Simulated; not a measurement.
Reactions of C$_{2}$H$_{9}$NOSi (`CN[SiH2]OC`).

Program: an electronic-structure code. Geometries: PBE0-D4/def2-TZVP. ΔE: electronic, gas phase. CBS: MP2 limit from def2 TZ/QZ plus the TZ coupled-cluster correction, frozen cores. This one scheme is used for every species. For Ge outer-core shells are correlated without core-valence functions, which leaves a few kJ/mol of doubt a bond. Scalar relativity is left out up to krypton. Each species was taken in one conformer, which may not be the lowest. Close contacts that the SMILES don't draw, and that count in the energies: S···Al 2.49 Å in `O[SiH]([AlH2])S`.

(1) Order these by ΔE at CCSD(T)/CBS, lowest first. (Best estimate.)
A. `CN[SiH2]OC` + H₂ → `CN[SiH3]` + CH₃OH
B. `CN[SiH2]OC` + `FC[SiH2][SiH3]` → `CC(F)[SiH2][SiH3]` + `CO[SiH2]N`
C. `CN[SiH2]OC` + `BNCS` → `BN[SiH2]NC` + `COCS`
D. `CN[SiH2]OC` + `O[SiH]([AlH2])S` → `CN[SiH2][AlH2]` + `CO[SiH](O)S`
E. `CN[SiH2]OC` + `CCNC` → `CCN(C)C` + `CN[SiH2]O`
F. `CN[SiH2]OC` + `C#CF` → `CN[SiH2]F` + `C#COC`
G. `CN[SiH2]OC` + `[SiH3]S` → `CO[SiH2]S[SiH3]` + CH₃NH₂
H. `CN[SiH2]OC` + `S=C[CH2][GeH3]` → `CO[SiH2][GeH3]` + `CNCC=S`

Largest T1 diagnostic: 0.015, for `S=C[CH2][GeH3]`.

## Answers

(1) F (-107.1 kJ/mol), B (-55.6 kJ/mol), E (-36.0 kJ/mol), G (-9.4 kJ/mol), D (+13.8 kJ/mol), C (+50.2 kJ/mol), A (+93.8 kJ/mol), H (+116.4 kJ/mol).

Wall-clock times of runs on species here: PBE0-D4/def2-TZVP vibrational analysis (15 runs), 0.15 s to 3.7 min each. They ran on 2 to 4 threads of various AMD EPYC, Arm Neoverse and Intel Xeon processors (where recorded), plus one NVIDIA H100 GPU for one of the runs. Some shared hosts and GPUs; development build.
